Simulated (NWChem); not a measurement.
System: AlH5O3; SMILES of its parts O.[OH][AlH][OH]

Output (shortened):

```
             Northwest Computational Chemistry Package (NWChem) 7.3.0
             --------------------------------------------------------

                             Geometry "geometry" -> ""
                             -------------------------

 Output coordinates in angstroms (scale by  1.889725989 to convert to a.u.)

  No.       Tag          Charge          X              Y              Z
 ---- ---------------- ---------- -------------- -------------- --------------
    1 Al                  13.0000     0.22279800    -0.05846700    -0.44915900
    2 H                    1.0000     0.47684100    -0.26379800    -2.00266600
    3 O                    8.0000    -0.13756300    -1.43539900     0.54598700
    4 H                    1.0000     0.22774300    -2.31482600     0.45452800
    5 O                    8.0000     0.89988100     1.32620800     0.35142700
    6 H                    1.0000     1.75677500     1.71839900     0.18719000
    7 O                    8.0000    -1.56166700     0.65174800     0.03296800
    8 H                    1.0000    -1.25809500     1.41293500     0.56001200
    9 H                    1.0000    -1.81421300    -0.04478000     0.66537000

 Effective nuclear repulsion energy (a.u.)     179.8129794306

  xc_inp: hfexch multiplicative factor not found.

                                 NWChem DFT Module
                                 -----------------

 Summary of "ao basis" -> "ao basis" (spherical)
 ------------------------------------------------------------------------------
       Tag                 Description            Shells   Functions and Types
 ---------------- ------------------------------  ------  ---------------------
 Al                          6-31g*                  8       18   4s3p1d
 H                           6-31g*                  2        2   2s
 O                           6-31g*                  6       14   3s2p1d

            General Information
            -------------------
          SCF calculation type: DFT
          Wavefunction type:  closed shell.
          No. of atoms     :     9
          No. of electrons :    42
           Alpha electrons :    21
            Beta electrons :    21
          Charge           :     0
          Spin multiplicity:     1
          Use of symmetry is: off; symmetry adaption is: off
          Maximum number of iterations: 150
          AO basis - number of functions:    70
                     number of shells:    36
          Convergence on energy requested:  1.00D-06
          Convergence on density requested:  1.00D-05
          Convergence on gradient requested:  5.00D-04

              XC Information
              --------------
                     Hartree-Fock (Exact) Exchange  1.000

      Superposition of Atomic Density Guess
      -------------------------------------

 Sum of atomic energies:        -468.61287009

      Non-variational initial energy
      ------------------------------

 Total energy =    -469.581418
 1-e energy   =   -1005.323846
 2-e energy   =     355.929448
 HOMO         =      -0.412152
 LUMO         =       0.020832

     ---------------------------------------------
      Total Density - Mulliken Population Analysis
     ---------------------------------------------

    Atom       Charge   Shell Charges
 -----------   ------   -------------------------------------------------------
    1 Al  13    11.85   2.00  2.00  5.97  0.65  0.69  0.19  0.13  0.21
    2 H    1     1.12   0.45  0.67
    3 O    8     9.17   2.00  0.94  3.21  0.91  2.10  0.01
    4 H    1     0.45   0.36  0.09
    5 O    8     9.17   2.00  0.94  3.21  0.91  2.10  0.01
    6 H    1     0.45   0.36  0.09
    7 O    8     8.93   2.00  0.91  3.04  0.92  2.04  0.01
    8 H    1     0.43   0.34  0.09
    9 H    1     0.43   0.34  0.09

   convergence    iter        energy       DeltaE   RMS-Dens  Diis-err
 ---------------- ----- ----------------- --------- --------- ---------
 d= 0,ls=0.0,diis     1   -469.3834726184 -6.49D+02  1.09D-02  1.16D+00
 d= 0,ls=0.0,diis     2   -469.4723823038 -8.89D-02  4.13D-03  4.05D-01
 d= 0,ls=0.0,diis     3   -469.5094836759 -3.71D-02  8.31D-04  4.70D-03
 d= 0,ls=0.0,diis     4   -469.5102665739 -7.83D-04  1.75D-04  1.90D-04
 d= 0,ls=0.0,diis     5   -469.5102981170 -3.15D-05  4.73D-05  3.06D-05
  Resetting Diis
 d= 0,ls=0.0,diis     6   -469.5103017552 -3.64D-06  2.23D-05  1.34D-06
 d= 0,ls=0.0,diis     7   -469.5103021436 -3.88D-07  3.54D-06  6.24D-08

         Total DFT energy =     -469.510302143584
      One electron energy =    -1010.178225152309
           Coulomb energy =      405.695036996312
    Exchange-Corr. energy =      -44.840093418175
 Nuclear repulsion energy =      179.812979430588

 Numeric. integr. density =        0.000000000000

                       DFT Final Molecular Orbital Analysis
                       ------------------------------------

 Vector   19  Occ=2.000000D+00  E=-4.829778D-01
              MO Center=  3.5D-01, -3.0D-02,  3.2D-01, r^2= 2.9D+00
   Bfn.  Coefficient  Atom+Function         Bfn.  Coefficient  Atom+Function
  ----- ------------  ---------------      ----- ------------  ---------------
    23      0.342386  3 O  px                27      0.282609  3 O  px
    41      0.256529  5 O  pz                40     -0.250101  5 O  py
    45      0.203898  5 O  pz                44     -0.202832  5 O  py
    25      0.198642  3 O  pz                39      0.199500  5 O  px
    43      0.168267  5 O  px                29      0.157102  3 O  pz

 Vector   20  Occ=2.000000D+00  E=-4.549068D-01
              MO Center=  3.6D-01, -6.8D-02,  4.1D-01, r^2= 2.9D+00
   Bfn.  Coefficient  Atom+Function         Bfn.  Coefficient  Atom+Function
  ----- ------------  ---------------      ----- ------------  ---------------
    23      0.357884  3 O  px                40      0.311401  5 O  py
    27      0.299309  3 O  px                44      0.256310  5 O  py
    41     -0.244049  5 O  pz                25      0.212469  3 O  pz
    45     -0.208998  5 O  pz                29      0.183237  3 O  pz
    39     -0.177846  5 O  px                43     -0.151984  5 O  px

 Vector   21  Occ=2.000000D+00  E=-4.175872D-01
              MO Center=  4.1D-01, -1.8D-01, -1.2D+00, r^2= 2.6D+00
   Bfn.  Coefficient  Atom+Function         Bfn.  Coefficient  Atom+Function
  ----- ------------  ---------------      ----- ------------  ---------------
    20      0.397591  2 H  s                 19      0.270088  2 H  s
     9     -0.242931  1 Al pz                25      0.232814  3 O  pz
    41      0.225940  5 O  pz                29      0.192161  3 O  pz
    45      0.188116  5 O  pz                10      0.117060  1 Al s
     5      0.111252  1 Al pz                 6      0.105200  1 Al s

 Vector   22  Occ=0.000000D+00  E= 1.317761D-01
              MO Center=  1.2D+00, -4.3D-01, -6.1D-01, r^2= 5.6D+00
   Bfn.  Coefficient  Atom+Function         Bfn.  Coefficient  Atom+Function
  ----- ------------  ---------------      ----- ------------  ---------------
    11      1.110200  1 Al px                12     -0.416770  1 Al py
    10      0.359681  1 Al s                 20     -0.285535  2 H  s
    58      0.196655  7 O  s                 27     -0.190461  3 O  px
    43     -0.157453  5 O  px                68      0.146795  8 H  s
    70      0.146286  9 H  s                 26     -0.132921  3 O  s

 Vector   23  Occ=0.000000D+00  E= 1.569232D-01
              MO Center= -6.8D-01,  3.1D-01,  3.8D-01, r^2= 5.5D+00
   Bfn.  Coefficient  Atom+Function         Bfn.  Coefficient  Atom+Function
  ----- ------------  ---------------      ----- ------------  ---------------
    10      1.264267  1 Al s                 58     -0.755372  7 O  s
    26     -0.448699  3 O  s                 42     -0.438534  5 O  s
    13      0.339130  1 Al pz                11     -0.334013  1 Al px
     6     -0.314126  1 Al s                 20     -0.315237  2 H  s
    68      0.307321  8 H  s                 70      0.308409  9 H  s

 Vector   24  Occ=0.000000D+00  E= 1.596237D-01
              MO Center=  2.7D-01, -8.1D-02, -8.6D-01, r^2= 7.3D+00
   Bfn.  Coefficient  Atom+Function         Bfn.  Coefficient  Atom+Function
  ----- ------------  ---------------      ----- ------------  ---------------
    12      1.288857  1 Al py                11      0.476449  1 Al px
    42     -0.402522  5 O  s                 26      0.389126  3 O  s
    70      0.118931  9 H  s                 68     -0.111575  8 H  s
    45      0.093300  5 O  pz                 8     -0.092063  1 Al py
    28     -0.087795  3 O  py                41      0.086592  5 O  pz

     ---------------------------------------------
      Total Density - Mulliken Population Analysis
     ---------------------------------------------

    Atom       Charge   Shell Charges
 -----------   ------   -------------------------------------------------------
    1 Al  13    11.85   2.00  2.00  5.98  0.49  0.85  0.10  0.14  0.29
    2 H    1     1.22   0.48  0.74
    3 O    8     9.00   2.00  0.87  2.91  1.00  2.22  0.01
    4 H    1     0.54   0.46  0.08
    5 O    8     9.00   2.00  0.87  2.91  1.00  2.22  0.01
    6 H    1     0.54   0.46  0.08
    7 O    8     8.93   2.00  0.89  2.93  1.01  2.08  0.03
    8 H    1     0.46   0.42  0.04
    9 H    1     0.46   0.42  0.04

     -------------------------------------------
      Total Density - Lowdin Population Analysis
     -------------------------------------------

    Atom       Charge   Shell Charges
 -----------   ------   -------------------------------------------------------
    1 Al  13    12.56   2.00  1.97  5.90  0.43  1.03  0.26  0.39  0.57
    2 H    1     1.13   0.48  0.65
    3 O    8     8.64   1.99  0.84  2.79  0.72  2.27  0.02
    4 H    1     0.66   0.44  0.22
    5 O    8     8.64   1.99  0.84  2.79  0.72  2.27  0.02
    6 H    1     0.66   0.44  0.22
    7 O    8     8.47   1.99  0.86  2.80  0.71  2.08  0.03
    8 H    1     0.61   0.41  0.20
    9 H    1     0.61   0.41  0.20

     Multipole analysis of the density
     ---------------------------------

     L   x y z        total         alpha         beta         nuclear
     -   - - -        -----         -----         ----         -------
     0   0 0 0     -0.000000    -21.000000    -21.000000     42.000000

     1   1 0 0     -0.137740      3.813919      3.813919     -7.765578
     1   0 1 0      0.075057     -3.825369     -3.825369      7.725795
     1   0 0 1      0.370018     -1.202450     -1.202450      2.774917

     2   2 0 0    -17.940696    -71.508766    -71.508766    125.076836
     2   1 1 0     -0.820670     -6.632464     -6.632464     12.444258
     2   1 0 1     -2.342189      2.789201      2.789201     -7.920592
     2   0 2 0    -19.385117    -88.926478    -88.926478    158.467839
     2   0 1 1      0.551563      2.897988      2.897988     -5.244413
     2   0 0 2    -25.915704    -32.621604    -32.621604     39.327503

                     NWChem Electrostatic Potential Fit Module
                     -----------------------------------------

 Atom parameters

 Number of atoms is                                    9
 Number of basis functions is                         70

 Grid parameters

 Maximum number of grid points is                  38553
 Number of grid points is                          38552
 Grid range                                     0.300000 nm
 Grid spacing                                   0.020000 nm
 Probe radius                                   0.070000 nm
 Atom radius factor                             1.000000

 Atomic radii

    1    0.100000
    8    0.136000
   13    0.195000
 FASTESP  F
  using M.O. file = ./job.movecs

    Atom              Coordinates                           Charge

                                                  ESP

    1 Al    0.022280   -0.005847   -0.044916    1.149797
    2 H     0.047684   -0.026380   -0.200267   -0.349631
    3 O    -0.013756   -0.143540    0.054599   -0.934556
    4 H     0.022774   -0.231483    0.045453    0.426021
    5 O     0.089988    0.132621    0.035143   -0.934947
    6 H     0.175678    0.171840    0.018719    0.426920
    7 O    -0.156167    0.065175    0.003297   -0.738329
    8 H    -0.125810    0.141294    0.056001    0.476981
    9 H    -0.181421   -0.004478    0.066537    0.477744
                                            ------------
                                               -0.000000

 Dipole moment                                  0.388483

 Quadrupole moment Qxx                          9.456665
                   Qyy                          4.457445
                   Qzz                        -13.914110

 RMS deviation kJ/mol                           0.057834

 RRMS %                                        20.313668
```

Level: Hartree-Fock/6-31G* (spherical d). Geometry: optimised at PBE0/def2-SVP.

**Question.** Reconstruct the input file.

**Answer.** This is not unique; one that fits is the input that was run:
```
start job
memory heap 200 mb stack 900 mb global 1100 mb
geometry units angstroms noautosym nocenter noautoz
  Al     0.222798    -0.058467    -0.449159
  H      0.476841    -0.263798    -2.002666
  O     -0.137563    -1.435399     0.545987
  H      0.227743    -2.314826     0.454528
  O      0.899881     1.326208     0.351427
  H      1.756775     1.718399     0.187190
  O     -1.561667     0.651748     0.032968
  H     -1.258095     1.412935     0.560012
  H     -1.814213    -0.044780     0.665370
end
basis spherical
  * library 6-31g*
end
dft
  xc hfexch
  iterations 150
  mulliken
end
task dft energy
esp
  recalculate
  probe 0.07
  range 0.3
  factor 1.0
  spacing 0.02
end
task esp
```
